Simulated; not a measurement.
Isolated molecules relaxed with PBE0-D4/def2-TZVP; ΔE leaves out vibrations. CBS: MP2 limit from def2 TZ/QZ plus the TZ coupled-cluster correction, frozen cores. DFT in def2-TZVPP. HSE06 is defined as in plane-wave codes. One conformer a species, not always the lowest.

`[AlH2][O][SiH2][AlH2]` + `CCN` → `CC[NH][AlH2]` + `O[SiH2][AlH2]`  (ligand exchange at the Al–O bond)

Task: Is it downhill or uphill in electronic energy at CCSD(T)/CBS, and by how much? (Estimate.)

Result: the program gave: Uphill: ΔE = +61.3 kJ/mol.

Task: What do these levels give: r2SCAN-D4, HSE06-D4, BLYP, r2SCANh, LC-ωPBE, CCSD/def2-TZVPP? (An estimate is asked.)

Result: The calculation gave: r2SCAN-D4 60.9, HSE06-D4 58.1, BLYP 60.8, r2SCANh 62.0, LC-ωPBE 61.2, CCSD/def2-TZVPP 63.7 kJ/mol.

Largest T1 diagnostic among the species: 0.013.

In def2-TZVPP, CCSD(T) changes the Hartree–Fock value by −15.6 kJ/mol (the triples alone add −2.5 kJ/mol) and MP2 changes it by −16.2 kJ/mol. Leaving LDA and LC-ωPBE aside and taking each functional with its dispersion term where it has one, the values, not all of them listed here, spread over 16.3 kJ/mol, from revPBE-D4 to BHLYP-D4. LDA lies −5.1 kJ/mol from PBE without D4. From BLYP to BHLYP (50 % exact exchange), in def2-TZVPP and without D4, ΔE moves by +8.1 kJ/mol.

Wall times of runs on species here (8 to 12 atoms): revPBE-D4/def2-TZVPP single point (4 runs), 0.9 to 3.1 s each; PBE0-D4/def2-TZVPP single point (4 runs), 1.2 to 4.5 s each; r2SCAN-D4/def2-TZVPP single point (4 runs), 2 to 8 s each; CCSD(T)/def2-TZVPP single point (4 runs), 19 s to 10 min each. They ran on 2 threads of various Arm Neoverse processors (where recorded). Some hosts were shared, and the program was a development build.
